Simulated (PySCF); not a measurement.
Indirect couplings

Cartesian coordinates in Å; atom numbers follow the order of the lines, from 1:
```xyz
11

B    -0.2938   -0.4024   -1.2612
N    -0.2048   -0.4386    0.3998
C     0.4808    0.7207    0.9807
H     0.2606   -1.3134    0.6491
H    -1.1648   -0.5130    0.7417
H     0.5175    0.6686    2.0777
H     1.4970    0.7586    0.5701
H    -0.0532    1.6254    0.6653
F     1.0089   -0.3588   -1.6776
F    -1.0062    0.7328   -1.5401
F    -0.9440   -1.5654   -1.5747
```

Couplings: B3LYP/pcJ-1 (spin–dipole term only in couplings to heteroatoms) in PySCF 2.14, geometry PBE0-D3(BJ)/def2-SVP; gas phase, one conformer, non-relativistic. Couplings are averaged over pairs made equivalent by symmetry, fast rotation or ring inversion, so a value needn't be that of the named pair in this geometry, while other rotamers aren't included; one pair stands for each set, and the list holds those of at least 0.8 Hz over up to four bonds.

Isotopes: ¹³C, ¹H, ¹⁵N, ¹¹B, ¹⁹F.

| pair | bonds | J (Hz) |
| --- | --- | --- |
| B1, N2 | 1 | -12.3 |
| B1, F9 | 1 | ? |
| N2, C3 | 1 | -6.3 |
| N2, H4 | 1 | ? |
| C3, H6 | 1 | 147.5 |
| B1, C3 | 2 | -0.8 |
| B1, H4 | 2 | -3.2 |
| N2, F9 | 2 | -20.6 |
| C3, H4 | 2 | -2.6 |
| H4, H5 | 2 | ? |
| H6, H7 | 2 | -13.2 |
| F9, F10 | 2 | -11.8 |
| B1, H6 | 3 | 2.0 |
| C3, F9 | 3 | 2.2 |
| H4, H6 | 3 | ? |
| H4, F9 | 3 | ? |

Q: Estimate the withheld couplings, with signs.

A: 
- ¹J(B1,F9) = -63.8 Hz (bond length 1.368 Å)
- ¹J(N2,H4) = -72.4 Hz (bond length 1.022 Å)
- ²J(H4,H5) = -13.2 Hz (angle at N2 106°)
- ³J(H4,H6) = 7.9 Hz (mean over equivalent pairs that range from 3.0 to 17.5 Hz in this conformer)
- ³J(H4,F9) = 1.8 Hz (mean over equivalent pairs that range from -1.2 to 7.5 Hz in this conformer)

Run time: the B3LYP/pcJ-1 indirect spin-spin coupling run behind this (11 atoms in its input) took 39 s (wall time) on one thread of Arm Neoverse V1, with a peak memory of 0.84 GiB. The host was shared, so the time is rough.
